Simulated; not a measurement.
Values are calculated unless marked as measured or tabulated.
Species: Rh V. Configuration: [Kr] 4d4.5 4f0.5 (fractional occupations, a model configuration).

Code: a radial shooting solver on a logarithmic mesh with Libxc functionals. Model: scalar-relativistic Kohn-Sham, PBE, spin-polarised, spherical densities, finite nucleus; open shells are filled with parallel spins first (spin-orbit coupling, left out, can overturn this in heavy ions); Fermi nuclear charge, rms radius 4.4945 fm.

Energy parts (eV):
| part | energy |
|---|---|
| total | -130060.456 |
| kinetic | 134701.965 |
| electron-nucleus | -311610.996 |
| Hartree | 50570.519 |
| exchange-correlation | -3721.944 |

Orbitals (lengths in bohr, moments of r in powers of bohr; r(max) is where P^2 peaks):
orbital,occ.,eigenvalue (eV),<r^2>,r(max)
1s up,1,-23096.11,0.001438,0.02118
1s down,1,-23096.12,0.001438,0.02118
2s up,1,-3399.070,0.02374,0.1198
2s down,1,-3398.182,0.02374,0.1198
2p up,3,-3052.303,0.01869,0.09577
2p down,3,-3051.636,0.01869,0.09576
3s up,1,-654.9781,0.1746,0.3513
3s down,1,-654.5286,0.1745,0.3514
3p up,3,-541.0339,0.1771,0.3445
3p down,3,-540.5183,0.1769,0.3446
3d up,5,-359.0329,0.1637,0.2911
3d down,5,-358.2216,0.1634,0.2914
4s up,1,-139.7830,1.052,0.8780
4s down,1,-135.6821,1.043,0.8739
4p up,3,-106.9397,1.250,0.9361
4p down,3,-102.6261,1.243,0.9310
4d up,4.5,-58.8744,1.919,1.084
4d down,0,-54.4782,1.953,1.078
4f up,0.5,-20.5632,8.263,2.190

The highest occupied level is 4f up at -20.563 eV. The configuration is held as typed, so some empty levels lie below it. The spin density at the nucleus is -4.873 e/bohr^3 (1s -0.068, 2s -1.747, 3s 0.698, 4s -3.755). The density falls to 0.001 e/bohr^3 at r = 3.36 bohr. The electron density at the nucleus is 1.238e+05 e/bohr^3 (large components only).

Time and hardware: the run behind this needed 0.26 s (wall time) on one thread of Arm Neoverse N1. The host was shared with other jobs, which can slow a run.
